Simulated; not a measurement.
All-electron atom: the uranium ion U5+ in [Xe] 4f14 5d10 5f(5/2: 2, 7/2: 0) 6s1 6p6 (not the ground configuration). All-electron calculation, Dirac Kohn-Sham, PBE, spin-unpolarised, spherical densities, finite nucleus; Fermi nuclear charge, rms radius 5.8571 fm. Program: a radial shooting solver on a logarithmic mesh with Libxc functionals.

Radial electron density D(r) = 4 pi r^2 rho(r):

```
   r/bohr * D(r) (the largest magnitude, 178, reaches the edge; | marks zero)
 0.001316 |         *
  0.00152 |           *
 0.001755 |             *
 0.002027 |                *
 0.002359 |                   *
 0.002725 |                      *
 0.003147 |                         *
 0.003634 |                             *
 0.004231 |                                *
 0.004886 |                                    *
 0.005643 |                                       *
 0.006517 |                                         *
 0.007587 |                                           *
 0.008762 |                                           *
  0.01012 |                                           *
  0.01169 |                                          *
   0.0136 |                                        *
  0.01571 |                                      *
  0.01815 |                                      *
  0.02096 |                                       *
   0.0244 |                                         *
  0.02817 |                                             *
  0.03254 |                                                  *
  0.03758 |                                                     *
  0.04375 |                                                      *
  0.05052 |                                                    *
  0.05835 |                                                *
  0.06738 |                                            *
  0.07845 |                                            *
   0.0906 |                                               *
   0.1046 |                                                   *
   0.1208 |                                                    *
   0.1407 |                                                *
   0.1625 |                                        *
   0.1876 |                                 *
   0.2167 |                                *
   0.2522 |                                   *
   0.2913 |                                      *
   0.3364 |                                   *
   0.3885 |                           *
   0.4523 |                  *
   0.5224 |             *
   0.6033 |            *
   0.6967 |           *
   0.8111 |         *
   0.9368 |      *
    1.082 |    *
    1.249 |   *
    1.454 |  *
     1.68 | *
     1.94 |*
     2.24 |*
    2.608 *
    3.012 *
    3.479 *
    4.018 *
    4.677 *
    5.401 *
```

D(r) has 4 maxima, at r = 0.00883, 0.0420, 0.117, 0.291 bohr, and minima at 0.0181, 0.0742, 0.208 bohr, inside which lie 2.08, 10.89, 30.11 electrons.

Time and hardware: the calculation behind this took 0.2 s (wall time) on one thread (processor not recorded).
